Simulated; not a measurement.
All-electron atom: Lu II in [Kr] 4d10 4f14 5s1 5p6 6s2 5d1 (not the ground configuration). All-electron calculation, Dirac Kohn-Sham, PBE, spin-unpolarised, spherical densities, finite nucleus; open shells fill j = l - 1/2 first; Fermi nuclear charge, rms radius 5.37 fm. Program: a radial shooting solver on a logarithmic mesh with Libxc functionals.

Normalised radial functions P(r) = r R(r) (large component), r in bohr:

```
   r/bohr * 5p3/2, o 6s1/2, + 5d3/2 (the largest magnitude, 0.98, reaches the edge; | marks zero, & curves that meet)
  0.00096                             &o
 0.001118                             &o
 0.001301                             &o
 0.001515                             &o
 0.001763                             &o
 0.002053                             &o
  0.00239                             &o
 0.002782                             &o
 0.003239                             &o
  0.00377                             &o
 0.004389                             &o
  0.00511                             &o
 0.005949                             +*o
 0.006925                             +*o
 0.008062                             +*o
 0.009386                             +*o
  0.01093                             + &
  0.01272                             +o*
  0.01481                             +o *
  0.01724                             +o *
  0.02007                             &   *
  0.02336                             &    *
   0.0272                            o|+   *
  0.03166                            o|+    *
  0.03686                           o |+    *
  0.04291                           o | +   *
  0.04996                          o  | +   *
  0.05816                          o  |  + *
  0.06771                           o |   &
  0.07882                            o|*  +
  0.09103                            *o    +
    0.106                         *   |o   +
   0.1234                      *      |  o  +
   0.1436                    *        |   o+
   0.1672                    *        |   &
   0.1946                      *      | +o
   0.2266                          *  +o
   0.2638                          +o | *
   0.3071                       + o   |       *
   0.3575                     +  o    |           *
   0.4162                     +  o    |             *
   0.4845                      +   o  |          *
   0.5641                        +    |o   *
   0.6567                          * +|   o
   0.7645                 *           |   +  o
     0.89         *                   |        &
    1.036    *                        |       o     +
    1.206  *                          |    o           +
    1.404   *                         o                  +
    1.635       *               o     |                   +
    1.903            *    o           |                  +
    2.215             o    *          |                 +
    2.579           o          *      |              +
    3.002           o             *   |           +
    3.495             o             * |        +
    4.069                o           *|      +
    4.737                    o        *   +
    5.515                       o     * +
     6.42                          o  *+
    7.474                            o*+
    8.701                            o&
    10.13                             &
```

5p3/2: eigenvalue -41.347 eV, 3 radial nodes at r = 0.0855, 0.248, 0.622 bohr, <r> = 1.40 bohr, 90 % of the charge inside 2.05 bohr. 6s1/2: eigenvalue -11.657 eV, 5 radial nodes at r = 0.0231, 0.0921, 0.239, 0.552, 1.39 bohr, <r> = 3.16 bohr, 90 % of the charge inside 4.59 bohr. 5d3/2: eigenvalue -11.016 eV, 2 radial nodes at r = 0.221, 0.673 bohr, <r> = 2.16 bohr, 90 % of the charge inside 3.40 bohr.

Run time: the calculation behind this took 0.2 s (wall time) on one thread (processor not recorded).
